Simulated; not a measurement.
A nudged elastic band was laid between two geometries of CH3ClOSi (7 atoms, charge 0, multiplicity 1).

Level of theory: RKS PBE-D4/6-31G.

| Quantity | Value |
| --- | --- |
| movable images | 5 |
| climbing image | yes |
| spring | 5.0 eV/Å² |
| optimiser | quadratic models (default) |
| start path | through a guess of the saddle point |
| force threshold | 0.05 eV/Å |
| iteration limit | 60 |
| end points | relaxed |

Initial state:

```xyz
7
Properties=species:S:1:pos:R:3
O -0.709 1.408 -0.206
C 0.143 0.658 0.530
Si 0.188 -1.200 0.514
Cl -0.790 -1.428 -1.535
H -1.072 0.860 -0.970
H 0.578 1.252 1.344
H 1.662 -1.550 0.322
```

Final state:

```xyz
7
Properties=species:S:1:pos:R:3
O -0.150 1.243 -0.392
C 0.441 0.264 0.481
Si -0.142 -1.622 0.545
Cl -1.430 -1.481 -1.315
H -0.648 0.782 -1.118
H 0.386 0.653 1.520
H 1.543 0.160 0.280
```

Problem. Which bonds break or form, and what moves?

Solution. Bonds broken: Si3–H7. Bonds formed: C2–H7.

Problem. Give the energies along the band, and the barrier.

Solution. The forces met the threshold. The highest image is number 3 of 0 to 6, 6.4 kcal/mol above the first end and 14.8 kcal/mol above the last; the last end lies 8.4 kcal/mol below the first. A vibrational analysis at the climbing image gives one clearly imaginary mode, 595i cm⁻¹: a first-order saddle point. The orbitals stay closed-shell, which can raise the energy where a bond breaks towards radicals; this wasn't checked here. Limits of this set-up: no polarisation functions.

```tsv
image	path coordinate (Å)	energy (kcal/mol)	Si3–H7 (Å)	C2–H7 (Å)
0	0.00	0.0	1.53	2.69
1	0.40	1.3	1.54	2.44
2	0.80	4.3	1.58	2.13
3	1.20	6.4	1.67	1.76
4	1.66	-0.7	1.91	1.28
5	2.13	-7.5	2.33	1.14
6	2.59	-8.4	2.47	1.12
```

Problem. What is the geometry of the highest image?

Solution. 
```xyz
7
Properties=species:S:1:pos:R:3:forces:R:3
O -0.441 1.290 -0.260 0.01 0.04 0.01
C 0.096 0.438 0.625 0.00 -0.03 -0.01
Si 0.117 -1.483 0.571 0.02 0.02 0.00
Cl -0.927 -1.404 -1.526 0.00 -0.01 0.00
H -0.893 0.759 -0.997 0.00 -0.01 -0.01
H 0.593 0.977 1.446 -0.01 0.00 0.00
H 1.455 -0.577 0.139 -0.02 -0.01 0.00
```

Problem. What are the harmonic wavenumbers there?

Solution. 595i, 202, 295, 343, 459, 608, 709, 792, 1010, 1190, 1305, 1425, 1561, 3077, 3110 cm⁻¹.

Time of the run: 110 s on 1 thread of Arm Neoverse V1 (shared host), peak memory 0.098 GiB.
